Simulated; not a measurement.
Spin states of [Sn(OH)3]+ ([OH][Sn+]([OH])[OH]). Each multiplicity (1, 3) was relaxed separately from this start (or a copy with other small noise):

```xyz
7

Sn     0.1002    -0.1316     0.1249
O      1.7257    -0.4956    -0.5958
H      2.0722    -0.0532    -1.4200
O     -0.3406    -0.9718     1.7093
H     -1.1964    -0.7709     2.0731
O     -1.2384     0.9507    -0.5526
H     -1.1227     1.4723    -1.3390
```

Charge 1. Energies are electronic, without zero-point terms. Only these multiplicities were tried. The multiplicity alone is fixed; the spatial state is the one that the search reached.

What spin state does r2SCAN/def2-TZVP with def2 ECPs (unrestricted) prefer here?

Singlet < triplet. The singlet lies lowest; the triplet follows 41.8 kcal/mol above it.

| state | ΔE (kcal/mol) | <S²> | point group | bonding | Hessian |
|---|---|---|---|---|---|
| singlet | 0.0 | 0.00 | Cs | same bonds, trigonal planar | minimum |
| triplet | 41.8 | 2.02 | Cs | same bonds, pyramidal, angles summing to 273° | minimum |

- singlet: distances Sn1–O2 1.900 Å, Sn1–O4 1.892 Å, Sn1–O6 1.910 Å; angles at Sn1 112, 117, 130°.
- triplet: distances Sn1–O2 2.049 Å, Sn1–O4 1.933 Å, Sn1–O6 2.050 Å; angles at Sn1 69, 102, 102°.

Spin–orbit coupling is left out, which matters for heavy atoms.
